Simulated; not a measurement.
A nudged elastic band was laid between two geometries of CH5BO3 + H2 (12 atoms, charge 0, multiplicity 1).

These are results of RKS PBE-D4/STO-3G, not measurements.

```
movable images  : 9
climbing image  : yes
spring          : 5.0 eV/Å²
optimiser       : quadratic models (default)
start path      : through a guess of the saddle point
force threshold : 0.05 eV/Å
iteration limit : 50
end points      : relaxed
```

First end point:

```xyz
12
Properties=species:S:1:pos:R:3
B -0.778 0.679 0.210
O 0.339 -0.070 -0.205
C 0.209 -1.525 -0.014
O -1.905 0.046 0.741
O -0.747 2.071 0.077
H 2.017 0.583 -0.669
H 2.687 0.852 -0.855
H 1.113 -1.998 -0.461
H 0.161 -1.800 1.068
H -0.699 -1.936 -0.515
H -2.567 0.804 0.951
H 0.170 2.295 -0.328
```

Last end point:

```xyz
12
Properties=species:S:1:pos:R:3
B 0.007 1.146 0.378
O 0.700 -0.286 -0.785
C 0.119 -1.578 -0.296
O -0.633 0.380 1.395
O -0.884 1.824 -0.479
H 1.651 -0.319 -0.380
H 1.097 1.542 0.638
H 0.883 -2.383 -0.273
H -0.298 -1.343 0.723
H -0.698 -1.851 -0.998
H -1.628 0.406 1.126
H -0.316 2.462 -1.048
```

**Question.** What changes between the two ends?

**Answer.** Bonds broken: H6–H7. Bonds formed: B1–H7, O2–H6. CH5BO3 + H2 becomes BH3O2 + CH4O.

**Question.** What energy profile does the band end with?

**Answer.** The run converged. The highest image is number 7 of 0 to 10, 59.8 kcal/mol above the first end and 33.6 kcal/mol above the last; the last end lies 26.2 kcal/mol above the first. Neighbouring images differ by up to 1.7 eV, so the band resolves the path poorly. A vibrational analysis at the climbing image gives one clearly imaginary mode, 1315i cm⁻¹: a first-order saddle point. The orbitals stay closed-shell, which can raise the energy where a bond breaks towards radicals; this wasn't checked here. Limits of this set-up: minimal basis.

| image | path coordinate (Å) | energy (kcal/mol) | H6–H7 (Å) | B1–H7 (Å) | O2–H6 (Å) |
| --- | --- | --- | --- | --- | --- |
| 0 | 0.00 | 0.0 | 0.75 | 3.63 | 1.86 |
| 1 | 0.62 | 0.0 | 0.75 | 3.57 | 1.86 |
| 2 | 1.24 | 0.3 | 0.74 | 3.47 | 1.88 |
| 3 | 1.85 | 0.9 | 0.74 | 3.33 | 1.95 |
| 4 | 2.47 | 1.8 | 0.74 | 3.16 | 2.07 |
| 5 | 3.09 | 4.3 | 0.74 | 2.77 | 2.00 |
| 6 | 3.71 | 19.8 | 0.76 | 2.17 | 1.65 |
| 7 | 4.32 | 59.8 | 1.05 | 1.56 | 1.21 |
| 8 | 4.97 | 36.1 | 1.63 | 1.22 | 1.04 |
| 9 | 5.62 | 27.2 | 2.11 | 1.19 | 1.03 |
| 10 | 6.27 | 26.2 | 2.19 | 1.19 | 1.03 |

**Question.** What is the geometry of the highest image?

**Answer.** 
```xyz
12
Properties=species:S:1:pos:R:3:forces:R:3
B -0.228 0.883 0.179 0.00 -0.01 0.00
O 0.557 -0.233 -0.692 -0.01 -0.02 -0.01
C 0.227 -1.629 -0.310 0.00 0.01 -0.01
O -0.956 0.336 1.247 0.00 0.00 0.00
O -0.780 1.965 -0.526 0.00 0.00 0.00
H 1.365 0.315 0.022 0.01 0.01 0.01
H 1.238 1.159 0.631 0.00 0.01 0.00
H 1.059 -2.287 -0.646 0.00 0.00 0.00
H 0.082 -1.737 0.790 0.00 0.00 0.00
H -0.711 -1.941 -0.823 0.00 0.00 0.00
H -1.682 1.030 1.459 0.00 0.00 0.00
H -0.169 2.139 -1.332 0.00 0.00 0.00
```

The band took 20 iterations and roughly 10 core-minutes.

Run time: 9.6 min on 1 thread of Arm Neoverse N1 (shared host), peak memory 0.1 GiB.
